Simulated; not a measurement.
`O[SiH2][SiH](O)S` + `OC(O)F` → `O[SiH2]OC(O)F` + `O[SiH2]S`  (cleavage of the Si–Si bond)

Computed with an electronic-structure code on PBE0-D4/def2-TZVP structures; ΔE is electronic, products minus reactants. CCSD(T)/CBS is the MP2 limit (def2-TZVPP, def2-QZVPP) plus CCSD(T) − MP2 in def2-TZVPP, frozen cores. Functionals use def2-TZVPP. B3LYP here is the variant with VWN-RPA as its local correlation; programs differ in this. Each species was taken in one conformer, which may not be the lowest.

```tsv
level	ΔE (kcal/mol)	difference from CCSD(T)/CBS
PBE-D4	-23.6	6.3
r2SCAN-D4	-28.9	1.0
PBE0-D4	-25.4	4.5
B3LYP-D4	-29.0	0.9
ωB97X-V	-29.4	0.5
ωB97M-V	-30.8	-0.9
B2PLYP	-31.0	-1.1
PBE	-24.1	5.8
r2SCAN	-29.0	0.9
PBE0	-25.9	4.0
B3LYP	-29.8	0.1
HF/def2-TZVPP	-35.0	-5.1
MP2/def2-TZVPP	-31.7	-1.8
SCS-MP2/def2-TZVPP	-32.3	-2.4
CCSD/def2-TZVPP	-30.8	-0.9
CCSD(T)/def2-TZVPP	-30.2	-0.3
HF/def2-QZVPP	-35.5	-5.6
MP2/def2-QZVPP	-31.7	-1.8
SCS-MP2/def2-QZVPP	-32.3	-2.4
HF/CBS(def2)	-35.5	-5.6
MP2/CBS(def2)	-31.4	-1.5
CCSD/CBS(def2)	-30.5	-0.6
CCSD(T)/CBS	-29.9	0
```

Largest T1 diagnostic among the species: 0.012.

In def2-TZVPP, CCSD(T) changes the Hartree–Fock value by +4.8 kcal/mol (the triples alone add +0.6 kcal/mol) and MP2 changes it by +3.3 kcal/mol. From PBE to PBE0 (25 % exact exchange), in def2-TZVPP and without D4, ΔE moves by −1.8 kcal/mol.

CCSD(T)/CBS has its own doubt, a few kJ/mol and more with outer-core shells, so smaller differences from it don't rank the levels.

Wall times of runs on species here (7 to 11 atoms): PBE-D4/def2-TZVPP single point (4 runs), 1.8 to 3.9 s each; r2SCAN-D4/def2-TZVPP single point (4 runs), 3.7 to 7.5 s each; MP2/def2-QZVPP single point (4 runs), 12 to 28 s each; CCSD(T)/def2-TZVPP single point (4 runs), 44 s to 5.9 min each. They ran on 2 to 4 threads of AMD EPYC 7571 or Arm Neoverse V1. The hosts were shared, and the program was a development build.
